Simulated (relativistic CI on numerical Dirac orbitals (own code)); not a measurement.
**Sensitivity of the levels of No84+ to α and to the nuclear radius**

Computed by Dirac-Coulomb-Breit CI, separate exchange-only KLI orbitals for each configuration, derivatives by finite differences, unscaled Slater integrals, QED left out (own radial code, finite nucleus).

Configuration list (outside the closed core [Ne]): 3s2 3p6, 3s2 3p5 3d, 3s2 3p4 3d2, 3s 3p6 3d, 3p6 3d2, 3s 3p5 3d2, 3s2 3p4 3d 4s, 3s2 3p4 3d 4p. Levels of other configurations are missing.

With x = (α/α₀)² − 1 an excitation energy changes as ω = ω₀ + qx; K = 2q/ω₀ is the relative enhancement. Terms are leading LS components, so labels can repeat. The field-shift factor is F = δν/δ⟨r²⟩ for the transition from the lowest level.

Lowest level 3s2 3p6 1S_0.

```csv
Level,ω₀ (cm⁻¹),q (cm⁻¹),K,F (GHz/fm²)
3s2 3p5 3d 3P°_0,3021929,314700,0.208,247
3s2 3p5 3d 3P°_1,3176265,322200,0.203,257
3s2 3p5 3d 3F°_3,3192554,285900,0.179,264
3s2 3p5 3d 3D°_2,3250214,306100,0.188,258
3s2 3p5 3d 3F°_4,5884932,3.184e+06,1.08,657
3s2 3p5 3d 1D°_2,5953423,3.208e+06,1.08,629
3s2 3p5 3d 3D°_3,6086184,3.21e+06,1.05,639
3s2 3p4 3d2 5D_0,6159332,677800,0.22,586
3s2 3p4 3d2 5D_1,6276608,684700,0.218,575
3s2 3p4 3d2 3F_3,6284551,653400,0.208,593
3s2 3p4 3d2 3F_2,6324369,679600,0.215,572
3s2 3p4 3d2 3G_4,6336216,634700,0.2,594
3s2 3p5 3d 1P°_1,6446903,3.242e+06,1.01,633
```

At this charge energies of transitions that change n are usually good to better than 1 %, and those within a shell (Δn = 0) to a few per cent.
